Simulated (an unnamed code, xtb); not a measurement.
One start relaxed at several levels (xtb for GFN2-xTB, else the unnamed code in def2-SVP; the unnamed code runs restricted): Ga(Et)3, ligands placed rigidly round Ga1: trigonal planar.

```xyz
22

Ga     0.3304     0.0140    -0.0056
C      0.2205     1.5457    -1.4116
C     -1.2147     1.8085    -1.8766
H      0.8540     1.2953    -2.2719
H      0.6355     2.4663    -0.9823
H     -1.8604     2.0286    -1.0243
H     -1.6172     0.9366    -2.3917
H     -1.2593     2.6586    -2.5599
C     -1.3266    -0.4411     1.1694
C     -1.5933     0.6399     2.2242
H     -1.1713    -1.4076     1.6661
H     -2.2189    -0.5510     0.5404
H     -1.7487     1.6106     1.7495
H     -0.7469     0.7302     2.9058
H     -2.4819     0.4051     2.8131
C      2.0957    -1.0614     0.2249
C      1.9768    -2.4858    -0.3328
H      2.3796    -1.1140     1.2830
H      2.9116    -0.5409    -0.2935
H      1.7378    -2.4638    -1.3976
H      1.1874    -3.0373     0.1785
H      2.9098    -3.0364    -0.2073
```
Charge 0, spin multiplicity 1.

Bonds are judged by distance (1.2 times the sum of covalent radii, 1.32 for bridging hydrogen, 1.5 where pieces are held stiffly; atoms across a flat four-ring of two O, N, S or halogen bridges, and doubly bridged s-block atoms, are not joined).

```tsv
level	first stationary point	lowering from it (kcal/mol)	final structure	point group	C–C bonds (Å)	C–Ga bonds (Å)	C–H bonds (Å)	lowest mode (cm⁻¹)	rough cost (core-s, shared machine)
GFN2-xTB	very flat minimum (lowest mode 10 cm⁻¹; its symmetry is not resolved)	0.0	same bonds, trigonal planar	C1	1.531 to 1.535	2.075 to 2.080	1.091 to 1.098	10	-
PBE	very flat minimum (lowest mode 7i cm⁻¹; its symmetry is not resolved)	0.0	same bonds, trigonal planar	C1	1.533 to 1.539	2.005 to 2.008	1.110 to 1.114	7i	2000
B3LYP (VWN5)	very flat minimum (lowest mode 10 cm⁻¹; its symmetry is not resolved)	0.0	same bonds, trigonal planar	C1	[?]	[?]	[?]	10	4000
```

Q: Estimate the withheld B3LYP (VWN5) entries.

A: 
- B3LYP (VWN5), C–C bonds (Å): 1.534 to 1.540
- B3LYP (VWN5), C–Ga bonds (Å): 2.006 to 2.010
- B3LYP (VWN5), C–H bonds (Å): 1.103 to 1.107

GFN2-xTB: Another start of this set ends 0.84 kcal/mol lower at this level (trigonal planar; that end against this one: another conformation, C–C–Ga–C torsions 1/2/178/179° against 2/19/78/99/163/175°; C3h).
PBE: Another start of this set ends 0.74 kcal/mol lower at this level (trigonal planar; that end against this one: another conformation, C–C–Ga–C torsions 0/1/179/180° against 3/70/109/178°; C3h).
B3LYP (VWN5): Another start of this set ends 0.72 kcal/mol lower at this level (trigonal planar; that end against this one: another conformation, C–C–Ga–C torsions 0/1/180° against 0/7/74/105/174/179°; C3h).
